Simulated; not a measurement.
Program: an electronic-structure code.

Input:

```yaml
crystal:
  periodic: [false, false, false]
  atoms:
    - { symbol: Mo, position_ang: [-0.093448, -0.093448, -0.218458] }
    - { symbol: F, position_ang: [-0.169564, -0.169564, 1.638562] }
    - { symbol: F, position_ang: [1.759802, -0.059357, -0.061148] }
    - { symbol: F, position_ang: [-0.059357, 1.759802, -0.061148] }
    - { symbol: Cl, position_ang: [-2.385247, -0.037784, -0.304006] }
    - { symbol: Cl, position_ang: [-0.037784, -2.385247, -0.304006] }
    - { symbol: Cl, position_ang: [0.098598, 0.098598, -2.496203] }
    - { symbol: H, position_ang: [0.346999, 0.346999, 4.756409] }
magnetization:
  spin_polarized: true
  initial_magnetization: 1
basis:
  gaussian: { orbitals: def2-SVP }
hamiltonian:
  xc: pbe
neb:
  order_check: false
  images: 0
  f_tol: 0.03
  max_iterations: 8
  optimiser: fire
  climbing: immediate
  final_atoms:
    - { symbol: Mo, position_ang: [-0.04655399, 0.07977905, -0.1323029] }
    - { symbol: F, position_ang: [-0.02929845, 0.3138329, 2.23460128] }
    - { symbol: F, position_ang: [1.84150419, 0.14393013, -0.01078999] }
    - { symbol: F, position_ang: [-0.064185, 1.8819586, 0.16801156] }
    - { symbol: Cl, position_ang: [-2.36719097, 0.04703453, -0.12913013] }
    - { symbol: Cl, position_ang: [0.03716466, -2.08417459, 0.7404246] }
    - { symbol: Cl, position_ang: [0.06758235, -0.29945314, -2.33853224] }
    - { symbol: H, position_ang: [0.02097621, -0.6229085, 2.41771982] }
  initial_path:
    images:
      - { positions_ang: [[-0.093448, -0.093448, -0.218458], [-0.169564, -0.169564, 1.638562], [1.759802, -0.059357, -0.061148], [-0.059357, 1.759802, -0.061148], [-2.385247, -0.037784, -0.304006], [-0.037784, -2.385247, -0.304006], [0.098598, 0.098598, -2.496203], [0.346999, 0.346999, 4.756409]] }
      - { positions_ang: [[-0.06214468, -0.06214468, -0.14558199], [-0.11373264, -0.11373264, 1.76576362], [1.76335486, -0.03941781, -0.03996914], [-0.03941781, 1.76335486, -0.03996914], [-2.36001007, -0.02503474, -0.20357912], [-0.02503474, -2.36001007, -0.20357912], [0.06685112, 0.06685112, -2.43407744], [0.23013297, 0.23013297, 4.25099432]] }
      - { positions_ang: [[-0.03084136, -0.03084136, -0.07270597], [-0.05790129, -0.05790129, 1.89296524], [1.76690772, -0.01947862, -0.01879028], [-0.01947862, 1.76690772, -0.01879028], [-2.33477315, -0.01228548, -0.10315223], [-0.01228548, -2.33477315, -0.10315223], [0.03510424, 0.03510424, -2.37195189], [0.11326693, 0.11326693, 3.74557963]] }
      - { positions_ang: [[0.00046197, 0.00046197, 0.00017004], [-0.00206993, -0.00206993, 2.02016687], [1.77046058, 0.00046058, 0.00238858], [0.00046058, 1.77046058, 0.00238858], [-2.30953622, 0.00046378, -0.00272535], [0.00046378, -2.30953622, -0.00272535], [0.00335735, 0.00335735, -2.30982633], [-0.0035991, -0.0035991, 3.24016495]] }
      - { positions_ang: [[-0.01521002, 0.026901, -0.04398761], [-0.0111461, 0.10323101, 2.09164501], [1.79414178, 0.04828376, -0.00200427], [-0.02108795, 1.80762658, 0.05759624], [-2.32875447, 0.01598736, -0.04486028], [0.01269741, -2.23441568, 0.2449913], [0.02476568, -0.09757948, -2.31939497], [0.00459267, -0.21003556, 2.96601657]] }
      - { positions_ang: [[-0.03088201, 0.05334002, -0.08814525], [-0.02022228, 0.20853196, 2.16312314], [1.81782299, 0.09610694, -0.00639713], [-0.04263648, 1.84479259, 0.1128039], [-2.34797272, 0.03151095, -0.0869952], [0.02493104, -2.15929513, 0.49270795], [0.04617402, -0.19851631, -2.3289636], [0.01278444, -0.41647203, 2.69186819]] }
      - { positions_ang: [[-0.04655399, 0.07977905, -0.1323029], [-0.02929845, 0.3138329, 2.23460128], [1.84150419, 0.14393013, -0.01078999], [-0.064185, 1.8819586, 0.16801156], [-2.36719097, 0.04703453, -0.12913013], [0.03716466, -2.08417459, 0.7404246], [0.06758235, -0.29945314, -2.33853224], [0.02097621, -0.6229085, 2.41771982]] }
```

Launched with:

```bash
$ dft run input.yaml --threads 4 --pin off --max-ram 5120MiB --backend cpu --events-out ev --progress --plain --runs-dir out
```

What does the program answer?

The program refused the input.

```
Error: 2 input errors — fix all and re-run
  1. invalid value for `neb.images`: must be ≥ 1; got 0
  2. invalid value for `neb.initial_path`: its number of entries is 7 where neb.images is 0 — a listed band holds both endpoints and every movable image in path order, neb.images + 2 = 2 entries, and is never re-spaced: set neb.images to 5, or list 2 entries
```

Run time: the PBE/def2-SVP path search behind this (8 atoms in its input) lasted 0.02 s of wall time on 4 threads of Intel Xeon 6975P-C (Granite Rapids). The host was shared, and the program was a development build.
